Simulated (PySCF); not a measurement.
Job file and geometry (Å, from GFN2-xTB) of an NMR shielding run on SMILES C#[C][Ga]([CH2]C)[NH]C, C5H10GaN, PySCF, GIAO PBE0/pcSseg-1 NMR shielding, non-relativistic, gas phase; density fitting, a coarse starting grid and PySCF grid level 2 are the driver's defaults:

```
$ OMP_NUM_THREADS=1 python probes_run.py task.json out

{"job": {"kind": "nmr", "xc": "PBE0", "basis": "pcSseg-1"}, "charge": 0, "multiplicity": 1}
C     -1.277252     1.919477    -1.968201
C     -0.835014     1.148379    -1.150734
Ga    -0.044726    -0.059934     0.190783
C      1.941531     0.015481     0.673183
C      2.732512     0.680524    -0.453976
N     -1.237985    -1.231655     0.940084
C     -2.674189    -1.309818     0.696324
H     -1.674182     2.586693    -2.683509
H      2.068994     0.582873     1.602456
H      2.314867    -0.996131     0.866906
H      2.294124     1.647089    -0.711180
H      3.771001     0.843515    -0.163001
H      2.719688     0.062049    -1.352325
H     -0.951150    -1.913922     1.634395
H     -2.936993    -0.563715    -0.057350
H     -2.966400    -2.297397     0.322120
H     -3.251823    -1.101478     1.604116
```

Task: What does the program print?

Result: 
```
coarse grid: 63160 points
cycle   1  E = -2175.1649713819  dE = -1.089e-01  |g| = 1.114e+00  |ddm| = 3.841e+00
cycle   2  E = -2175.0239570626  dE =  1.410e-01  |g| = 1.432e+00  |ddm| = 1.663e+00
cycle   3  E = -2175.3047777606  dE = -2.808e-01  |g| = 1.982e-01  |ddm| = 1.081e+00
cycle   4  E = -2175.3122922584  dE = -7.514e-03  |g| = 8.061e-02  |ddm| = 1.856e-01
cycle   5  E = -2175.3135882562  dE = -1.296e-03  |g| = 1.304e-02  |ddm| = 6.560e-02
cycle   6  E = -2175.3136212093  dE = -3.295e-05  |g| = 3.813e-03  |ddm| = 1.503e-02
cycle   7  E = -2175.3136243618  dE = -3.153e-06  |g| = 1.819e-03  |ddm| = 4.045e-03
final grid: 134048 points
cycle   8  E = -2175.3136332582  dE =  3.157e-06  |g| = 3.973e-03  |ddm| = 3.811e-03
cycle   9  E = -2175.3136163645  dE =  1.689e-05  |g| = 9.045e-03  |ddm| = 8.202e-03
cycle  10  E = -2175.3136372566  dE = -2.089e-05  |g| = 2.737e-04  |ddm| = 5.745e-03
cycle  11  E = -2175.3136372739  dE = -1.731e-08  |g| = 2.712e-05  |ddm| = 2.308e-04
cycle  12  E = -2175.3136372741  dE = -1.596e-10  |g| = 8.836e-06  |ddm| = 2.833e-05
converged SCF energy = -2175.3136372741

GIAO shielding tensors (ppm)
atom      isotropic    diamagn.    paramagn.     s11        s22        s33       span
  0 C       81.672     261.086    -179.415     -8.804     -0.141    253.960    262.764
  1 C       94.125     265.448    -171.322     -7.258      0.823    288.811    296.069
  2 Ga    1355.120    2641.273   -1286.153   1259.828   1279.274   1526.257    266.429
  3 C      174.992     252.709     -77.717    166.818    171.252    186.907     20.089
  4 C      173.891     245.676     -71.785    165.996    169.529    186.147     20.151
  5 N      179.346     325.587    -146.241     95.554    217.440    225.044    129.490
  6 C      148.480     240.909     -92.430    122.221    139.231    183.986     61.765
  7 H       29.801      33.307      -3.506     24.299     24.700     40.404     16.105
  8 H       30.697      31.233      -0.536     25.562     29.242     37.286     11.725
  9 H       30.698      31.719      -1.021     25.518     29.611     36.966     11.448
 10 H       30.032      29.781       0.251     24.657     30.078     35.360     10.703
 11 H       30.240      26.945       3.295     24.869     27.598     38.253     13.384
 12 H       30.478      29.701       0.777     26.154     28.727     36.551     10.397
 13 H       29.198      33.676      -4.477     21.169     28.825     37.602     16.433
 14 H       28.000      28.549      -0.549     22.862     28.769     32.370      9.508
 15 H       28.526      26.887       1.639     23.432     26.062     36.084     12.652
 16 H       28.529      26.723       1.806     23.410     26.065     36.113     12.703
```

Relativistic effects, spin–orbit coupling among them, are left out; they matter for Ga and for the light atoms bonded to it.

Size and cost of the density-fitted run: 193 basis functions, 60 s wall time on 1 thread of an Arm Neoverse N1, shared host; peak memory 0.79 GiB.
